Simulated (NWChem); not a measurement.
```
                  SMILES   formula       geometry optimised at
-  ---------------------  --------  --------------------------
A        F[SiH2]S[SiH2]F  Si2H4SF2               PBE0/def2-SVP
B                  C=CBN    C2H6BN  B3LYP/6-31G* (spherical d)
C            [F][Mg][SH]     MgHSF  B3LYP/6-31G* (spherical d)
D  [C]([GeH3])(=O)[SiH3]  CH6GeOSi               PBE0/def2-SVP
```

Question: Rank by dipole moment, lowest first, as NWChem gives it at PBE/6-31G*. Flexible species stand in one conformer each, which need not be the lowest.

Answer: A (0.49 D), C (0.82 D), D (1.54 D), B (1.83 D)
